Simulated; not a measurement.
Initial-state core-level shifts of neutral moscovium when its valence configuration changes from [Rn] 5f14 6d10 7s2 7p3. Calculated with a radial shooting solver on a logarithmic mesh with Libxc functionals: Dirac Kohn-Sham, BLYP, spin-unpolarised, spherical densities, point nucleus; open shells fill j = l - 1/2 first. Shifts are changes of the shell-averaged eigenvalues in eV (positive: less bound).

| valence | 3s | 5p | 5d | 6s |
|---|---|---|---|---|
| 5f12 6d10 7s2 7p5 | -32.426 | -28.244 | -26.706 | -19.444 |
| 5f13 6d10 7s2 7p4 | -16.043 | -14.056 | -13.305 | -9.734 |
| 5f12 6d9.5 7s2 7p5.5 | -34.998 | -30.733 | -29.182 | -21.831 |
| 5f14 6d10 7s1 7p4 | -2.855 | -2.854 | -2.847 | -2.824 |
| 5f14 6d10 7p5 | -5.512 | -5.509 | -5.493 | -5.444 |
| 5f14 6d8 7s2 7p5 | -9.984 | -9.767 | -9.737 | -9.493 |

Timing: 7 timed runs behind this took 0.22 to 0.24 s of wall time each (median 0.23 s), on one thread (processor not recorded).
